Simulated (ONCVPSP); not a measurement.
Scattering properties, ONCV potential for Ge (Z = 32)

ONCVPSP 4.0.1 input, shortened (lines: element, Z, core and valence counts, functional; n l f; lmax; l rc ep ncon nbas qcut; lloc lpopt rc5 dvloc0; l nproj debl; icmod fcfact rcfact), PBEsol, non-relativistic:

```
  Ge 32.00    5    3  -116133      upf
    1    0    2.00
    2    0    2.00
    2    1    6.00
    3    0    2.00
    3    1    6.00
    3    2   10.00
    4    0    1.50
    4    1    2.50
    2
    0    1.70    0.00    3    7    4.80
    1    2.35    0.00    3    8    3.70
    2    1.00    0.00    4    9   16.90
    4    3    0.90    0.00
    0    2    2.80
    1    2    3.40
    2    1    1.10
    3    4.75    1.40
```

The phase is arctan(r·R′/R) of the radial function R(r), unwrapped; energies in Ha, scanned from -3 to 5 Ha. A pole is an energy at which the radial function vanishes at the test radius. The pseudo phase is shifted by a multiple of π to meet the all-electron one at the reference energy, and phase errors are pseudo minus all-electron; the curves can meet again beyond the range given. Levels narrower than the energy grid can be missing from the lists of poles.

```
channel  radius (bohr)  reference energy (Ha)  poles, all-electron  poles, pseudo  unbroken range about the reference energy with phases within 0.05 rad  phase error 1 Ha above the reference energy (rad)
      s           1.72                  -0.44                 2.29           2.29                                                        the whole range                                             +0.000
      p           2.38                  -0.16                 0.85     0.84, 4.50                                                              below 4.4                                             -0.003
      d           1.01                  -1.14                 0.35           0.40                                                              below 2.8                                             +0.004
```

Note: ghosts flagged at negative energy: s at -6.4 eV; GHOST(+) flagged for p at 128.0 eV. A true bound ghost makes a file unfit for plane-wave use.

Phases in the d channel:

```json
{"E (Ha)": "-2.98", "all-electron": "0.421", "pseudo": "0.439"}
{"E (Ha)": "-2.76", "all-electron": "0.255", "pseudo": "0.274"}
{"E (Ha)": "-2.54", "all-electron": "0.053", "pseudo": "0.072"}
{"E (Ha)": "-2.32", "all-electron": "-0.177", "pseudo": "-0.161"}
{"E (Ha)": "-2.10", "all-electron": "-0.417", "pseudo": "-0.406"}
{"E (Ha)": "-1.88", "all-electron": "-0.642", "pseudo": "-0.636"}
{"E (Ha)": "-1.66", "all-electron": "-0.837", "pseudo": "-0.834"}
{"E (Ha)": "-1.44", "all-electron": "-0.995", "pseudo": "-0.995"}
{"E (Ha)": "-1.22", "all-electron": "-1.123", "pseudo": "-1.123"}
{"E (Ha)": "-1.00", "all-electron": "-1.225", "pseudo": "-1.225"}
{"E (Ha)": "-0.78", "all-electron": "-1.308", "pseudo": "-1.307"}
{"E (Ha)": "-0.56", "all-electron": "-1.377", "pseudo": "-1.375"}
{"E (Ha)": "-0.34", "all-electron": "-1.435", "pseudo": "-1.432"}
{"E (Ha)": "-0.12", "all-electron": "-1.484", "pseudo": "-1.480"}
{"E (Ha)": "0.10", "all-electron": "-1.528", "pseudo": "-1.522"}
{"E (Ha)": "0.32", "all-electron": "-1.566", "pseudo": "-1.559"}
{"E (Ha)": "0.54", "all-electron": "-1.601", "pseudo": "-1.592"}
{"E (Ha)": "0.76", "all-electron": "-1.634", "pseudo": "-1.623"}
{"E (Ha)": "0.98", "all-electron": "-1.664", "pseudo": "-1.651"}
{"E (Ha)": "1.20", "all-electron": "-1.693", "pseudo": "-1.677"}
{"E (Ha)": "1.42", "all-electron": "-1.721", "pseudo": "-1.702"}
{"E (Ha)": "1.64", "all-electron": "-1.748", "pseudo": "-1.726"}
{"E (Ha)": "1.86", "all-electron": "-1.775", "pseudo": "-1.750"}
{"E (Ha)": "2.08", "all-electron": "-1.803", "pseudo": "-1.773"}
{"E (Ha)": "2.30", "all-electron": "-1.831", "pseudo": "-1.797"}
{"E (Ha)": "2.52", "all-electron": "-1.860", "pseudo": "-1.820"}
{"E (Ha)": "2.74", "all-electron": "-1.891", "pseudo": "-1.844"}
{"E (Ha)": "2.96", "all-electron": "-1.923", "pseudo": "-1.869"}
{"E (Ha)": "3.18", "all-electron": "-1.958", "pseudo": "-1.895"}
{"E (Ha)": "3.40", "all-electron": "-1.995", "pseudo": "-1.921"}
{"E (Ha)": "3.62", "all-electron": "-2.037", "pseudo": "-1.950"}
{"E (Ha)": "3.84", "all-electron": "-2.083", "pseudo": "-1.980"}
{"E (Ha)": "4.06", "all-electron": "-2.134", "pseudo": "-2.013"}
{"E (Ha)": "4.28", "all-electron": "-2.192", "pseudo": "-2.049"}
{"E (Ha)": "4.50", "all-electron": "-2.259", "pseudo": "-2.087"}
{"E (Ha)": "4.72", "all-electron": "-2.335", "pseudo": "-2.130"}
{"E (Ha)": "4.94", "all-electron": "-2.423", "pseudo": "-2.178"}
```

Run time: the ONCVPSP run behind this took 2.7 s of wall time on one thread (processor not recorded).
